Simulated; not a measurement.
Nudged elastic band run: ClFH4O3Zr

The input (input.yaml):

```yaml
crystal:
  periodic: [false, false, false]
  atoms:
    - { symbol: Zr, position_ang: [-0.038762, 0.057993, 0.28176] }
    - { symbol: Cl, position_ang: [-0.363194, -0.137305, 2.67414] }
    - { symbol: O, position_ang: [1.789015, -0.220189, -0.378918] }
    - { symbol: H, position_ang: [2.159749, -0.906206, -0.940744] }
    - { symbol: F, position_ang: [-1.032716, 1.403092, -0.643524] }
    - { symbol: O, position_ang: [-0.883592, -1.54624, -0.302678] }
    - { symbol: H, position_ang: [-1.349981, -2.357378, -0.499104] }
    - { symbol: O, position_ang: [1.278618, 1.856755, 1.107405] }
    - { symbol: H, position_ang: [2.158208, 1.591634, 0.796968] }
    - { symbol: H, position_ang: [1.297756, 1.823342, 2.074495] }
basis:
  gaussian: { orbitals: def2-SVP }
hamiltonian:
  xc: pbe0
  dispersion: d4
neb:
  order_check: false
  images: 7
  f_tol: 0.05
  max_iterations: 60
  final_atoms:
    - { symbol: Zr, position_ang: [0.69569158, -0.09475488, 0.16038872] }
    - { symbol: Cl, position_ang: [1.77544174, -0.37594033, 2.32660053] }
    - { symbol: O, position_ang: [1.78330199, -1.30336057, -0.8311696] }
    - { symbol: H, position_ang: [2.41808057, -1.86532391, -1.27261746] }
    - { symbol: F, position_ang: [0.94688547, 1.50453071, -0.90137658] }
    - { symbol: O, position_ang: [-1.06881389, -0.81878684, 0.05771573] }
    - { symbol: H, position_ang: [-1.7667532, -1.43049943, -0.17327616] }
    - { symbol: O, position_ang: [-0.14617312, 1.70846259, 1.45984991] }
    - { symbol: H, position_ang: [0.07393399, 2.54425781, 1.02617406] }
    - { symbol: H, position_ang: [0.30350586, 1.69691285, 2.31751084] }
  initial_path:
    images:
      - { positions_ang: [[-0.038762, 0.057993, 0.28176], [-0.363194, -0.137305, 2.67414], [1.789015, -0.220189, -0.378918], [2.159749, -0.906206, -0.940744], [-1.032716, 1.403092, -0.643524], [-0.883592, -1.54624, -0.302678], [-1.349981, -2.357378, -0.499104], [1.278618, 1.856755, 1.107405], [2.158208, 1.591634, 0.796968], [1.297756, 1.823342, 2.074495]] }
      - { positions_ang: [[-0.02906603, 0.04309503, 0.21146437], [-0.272059, -0.10180352, 2.72324756], [1.82968671, -0.16525424, -0.45659531], [2.18714851, -0.91774736, -0.90665413], [-1.00830858, 1.45516318, -0.64810134], [-0.90594148, -1.58306398, -0.39814886], [-1.36913514, -2.30757322, -0.35206059], [1.26914033, 1.8615988, 1.01635005], [2.12325471, 1.58490771, 0.92460384], [1.19038097, 1.69617561, 2.05569441]] }
      - { positions_ang: [[-0.01937005, 0.02819705, 0.14116873], [-0.180924, -0.06630204, 2.77235512], [1.87035843, -0.11031948, -0.53427261], [2.21454802, -0.92928873, -0.87256427], [-0.98390116, 1.50723435, -0.65267868], [-0.92829097, -1.61988797, -0.49361973], [-1.38828927, -2.25776843, -0.20501718], [1.25966266, 1.86644259, 0.92529511], [2.08830142, 1.57818143, 1.05223969], [1.08300594, 1.56900922, 2.03689381]] }
      - { positions_ang: [[-0.00967408, 0.01329908, 0.0708731], [-0.089789, -0.03080056, 2.82146268], [1.91103014, -0.05538472, -0.61194992], [2.24194754, -0.94083009, -0.8384744], [-0.95949374, 1.55930553, -0.65725601], [-0.95064045, -1.65671195, -0.58909059], [-1.40744341, -2.20796365, -0.05797377], [1.25018498, 1.87128639, 0.83424016], [2.05334812, 1.57145514, 1.17987553], [0.9756309, 1.44184283, 2.01809322]] }
      - { positions_ang: [[2.189e-05, -0.00159889, 0.00057746], [0.001346, 0.00470092, 2.87057024], [1.95170185, -0.00044996, -0.68962722], [2.26934705, -0.95237146, -0.80438454], [-0.93508632, 1.61137671, -0.66183335], [-0.97298993, -1.69353593, -0.68456146], [-1.42659755, -2.15815886, 0.08906964], [1.24070731, 1.87613018, 0.74318521], [2.01839483, 1.56472885, 1.30751138], [0.86825587, 1.31467644, 1.99929263]] }
      - { positions_ang: [[0.17393931, -0.02488789, 0.04053028], [0.44486993, -0.0904594, 2.73457782], [1.90960189, -0.32617761, -0.72501282], [2.30653043, -1.18060957, -0.92144277], [-0.46459337, 1.58466521, -0.72171916], [-0.99694592, -1.47484866, -0.49899216], [-1.51163646, -1.976244, 0.02348319], [0.8939872, 1.83421329, 0.92235139], [1.53227962, 1.80961109, 1.23717705], [0.72706837, 1.41023554, 2.07884718]] }
      - { positions_ang: [[0.34785673, -0.04817688, 0.08048309], [0.88839387, -0.18561971, 2.59858539], [1.86750192, -0.65190527, -0.76039841], [2.34371381, -1.40884769, -1.038501], [0.00589957, 1.55795371, -0.78160497], [-1.02090191, -1.25616139, -0.31342286], [-1.59667537, -1.79432915, -0.04210326], [0.5472671, 1.79229639, 1.10151756], [1.04616441, 2.05449333, 1.16684272], [0.58588087, 1.50579465, 2.15840173]] }
      - { positions_ang: [[0.52177415, -0.07146588, 0.12043591], [1.3319178, -0.28078002, 2.46259296], [1.82540196, -0.97763292, -0.79578401], [2.38089719, -1.6370858, -1.15555923], [0.47639252, 1.53124221, -0.84149077], [-1.0448579, -1.03747411, -0.12785356], [-1.68171429, -1.61241429, -0.10768971], [0.20054699, 1.75037949, 1.28068374], [0.5600492, 2.29937557, 1.09650839], [0.44469337, 1.60135375, 2.23795629]] }
      - { positions_ang: [[0.69569158, -0.09475488, 0.16038872], [1.77544174, -0.37594033, 2.32660053], [1.78330199, -1.30336057, -0.8311696], [2.41808057, -1.86532391, -1.27261746], [0.94688547, 1.50453071, -0.90137658], [-1.06881389, -0.81878684, 0.05771573], [-1.7667532, -1.43049943, -0.17327616], [-0.14617312, 1.70846259, 1.45984991], [0.07393399, 2.54425781, 1.02617406], [0.30350586, 1.69691285, 2.31751084]] }
```

Run as:

```bash
$ dft run input.yaml --threads 4 --pin off --max-ram 5120MiB --backend cpu --events-out ev --progress --plain --runs-dir out
```

Output, in part (warnings, iteration lines, the closing report on the highest movable image, with atoms numbered from 0):

```
NEB end point (image 0): max|allowed force component| = 1.637e-2 eV/Å (the criterion of neb.relax_end_points is 1.000e-2)
NEB end point (image 8): max|allowed force component| = 1.854e-2 eV/Å (the criterion of neb.relax_end_points is 1.000e-2)
NEB iter   1: max|band force component| = 9.275e1 eV/Å  barrier→ = 15.7396 eV  barrier← = 15.7380 eV  Δτ_max = 0.2000 Å  (268 SCF iters)
NEB iter   2: max|band force component| = 7.293e0 eV/Å  barrier→ = 2.4617 eV  barrier← = 2.4601 eV  Δτ_max = 0.2000 Å  (250 SCF iters)
NEB iter   3: max|band force component| = 4.897e0 eV/Å  barrier→ = 1.2424 eV  barrier← = 1.2407 eV  Δτ_max = 0.2000 Å  (236 SCF iters)
NEB iter   4: max|band force component| = 2.167e0 eV/Å  barrier→ = 0.8824 eV  barrier← = 0.8808 eV  Δτ_max = 0.2000 Å  (230 SCF iters)
NEB iter   5: max|band force component| = 1.411e0 eV/Å  barrier→ = 0.6089 eV  barrier← = 0.6073 eV  Δτ_max = 0.2000 Å  (222 SCF iters)
NEB iter   6: max|band force component| = 3.662e0 eV/Å  barrier→ = 0.4496 eV  barrier← = 0.4480 eV  Δτ_max = 0.1011 Å  (231 SCF iters)
NEB iter   7: max|band force component| = 1.632e0 eV/Å  barrier→ = 0.3471 eV  barrier← = 0.3455 eV  Δτ_max = 0.1995 Å  (216 SCF iters)
NEB iter   8: max|band force component| = 7.193e-1 eV/Å  barrier→ = 0.2549 eV  barrier← = 0.2532 eV  Δτ_max = 0.1951 Å  (215 SCF iters)
NEB iter   9: max|band force component| = 5.267e-1 eV/Å  barrier→ = 0.1966 eV  barrier← = 0.1950 eV  Δτ_max = 0.1887 Å  (217 SCF iters)
NEB iter  10: max|band force component| = 1.255e0 eV/Å  barrier→ = 0.1794 eV  barrier← = 0.1778 eV  Δτ_max = 0.0992 Å  (223 SCF iters)
NEB iter  11: max|band force component| = 6.885e-1 eV/Å  barrier→ = 0.1358 eV  barrier← = 0.1342 eV  Δτ_max = 0.0995 Å  (219 SCF iters)
NEB iter  12: max|band force component| = 4.938e-1 eV/Å  barrier→ = 0.1246 eV  barrier← = 0.1229 eV  CI = image 5  Δτ_max = 0.0973 Å  (219 SCF iters)
NEB iter  13: max|band force component| = 2.657e-1 eV/Å  barrier→ = 0.1160 eV  barrier← = 0.1144 eV  CI = image 5  Δτ_max = 0.1003 Å  (219 SCF iters)
NEB iter  14: max|band force component| = 3.189e-1 eV/Å  barrier→ = 0.1173 eV  barrier← = 0.1157 eV  CI = image 5  Δτ_max = 0.0508 Å  (218 SCF iters)
NEB iter  15: max|band force component| = 1.756e-1 eV/Å  barrier→ = 0.1153 eV  barrier← = 0.1137 eV  CI = image 5  Δτ_max = 0.0504 Å  (224 SCF iters)
NEB iter  16: max|band force component| = 1.771e-1 eV/Å  barrier→ = 0.1146 eV  barrier← = 0.1130 eV  CI = image 5  Δτ_max = 0.0251 Å  (224 SCF iters)
NEB iter  17: max|band force component| = 8.965e-2 eV/Å  barrier→ = 0.1142 eV  barrier← = 0.1126 eV  CI = image 5  Δτ_max = 0.0250 Å  (219 SCF iters)
NEB iter  18: max|band force component| = 4.816e-2 eV/Å  barrier→ = 0.1140 eV  barrier← = 0.1124 eV  CI = image 5  Δτ_max = 0.0000 Å  (427 SCF iters)
Total energy: -22710.77955680 eV, -834.6057547933 hartree
Atom 0 at     0.444976    -0.099665     0.141395 Å, force    -0.001162    -0.007291     0.006255 eV/Å
Atom 1 at     1.006477    -0.822546     2.432040 Å, force    -0.000997     0.000697    -0.001841 eV/Å
Atom 2 at     1.884814    -0.911499    -0.801492 Å, force     0.002946     0.005565    -0.003800 eV/Å
Atom 3 at     2.508999    -1.509010    -1.210132 Å, force    -0.000608    -0.003063     0.003557 eV/Å
Atom 4 at     0.097499     1.450519    -0.979191 Å, force    -0.004096     0.004060    -0.005747 eV/Å
Atom 5 at    -1.172342    -1.074551    -0.091720 Å, force    -0.010478    -0.001888    -0.005432 eV/Å
Atom 6 at    -1.861849    -1.729881    -0.186224 Å, force     0.010013     0.003561     0.003886 eV/Å
Atom 7 at     0.668795     1.798289     1.415694 Å, force     0.008116     0.006162     0.017000 eV/Å
Atom 8 at     0.546780     2.699715     1.093659 Å, force     0.002929    -0.013097     0.006908 eV/Å
Atom 9 at     0.890952     1.764128     2.355771 Å, force    -0.006662     0.005294    -0.020786 eV/Å
Dipole moment:    -0.002312     0.377833     0.052963 e Å
```

The run converged. The profile has 2 maxima (images 2, 5) with wells between them (image 3): this band takes more than one step, which may be the mechanism or a detour left from its start path. A vibrational analysis at the climbing image gives one clearly imaginary mode, 51i cm⁻¹: a first-order saddle point.

Final band:

| image | path coordinate (Å) | energy (kJ/mol) |
| --- | --- | --- |
| 0 | 0.00 | 0.0 |
| 1 | 0.81 | 3.2 |
| 2 | 1.61 | 5.1 |
| 3 | 2.42 | 0.5 |
| 4 | 3.23 | 6.3 |
| 5 | 4.04 | 11.0 |
| 6 | 4.66 | 8.5 |
| 7 | 5.28 | 3.1 |
| 8 | 5.90 | 0.2 |

Time of the run: 7.3 min on 4 threads of Intel(R) Xeon(R) Platinum 8175M CPU @ 2.50GHz (Skylake/Cascade Lake), on a shared host, peak memory 0.39 GiB.
